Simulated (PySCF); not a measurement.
The metal is changed in MF3. All species are isolated molecules in the gas phase. Multiplicities are imposed; where one is given, others were not computed.

The charge on the central atom (meta-Löwdin) from two functionals at the same geometries (TPSS-D3(BJ)/def2-SVP), both in PySCF: PBE-D3(BJ)/def2-TZVP and TPSSh-D3(BJ)/def2-TZVP. 

```tsv
species	PBE-D3(BJ)/def2-TZVP (e)	TPSSh-D3(BJ)/def2-TZVP (e)
M = Ti, multiplicity 2 ([Ti(F)3])	1.29	1.42
M = Fe, multiplicity 4 ([Fe(F)3] (excited quartet))	1.39	1.52
M = Fe, multiplicity 6 ([Fe(F)3] (lower sextet))	1.63	1.76
```

Over these rows, drawn at random from the members with no instability flagged (it was tested for open shells, ions and some series alone), PBE minus TPSSh-D3(BJ): mean -0.13 e, from -0.13 e to -0.12 e.
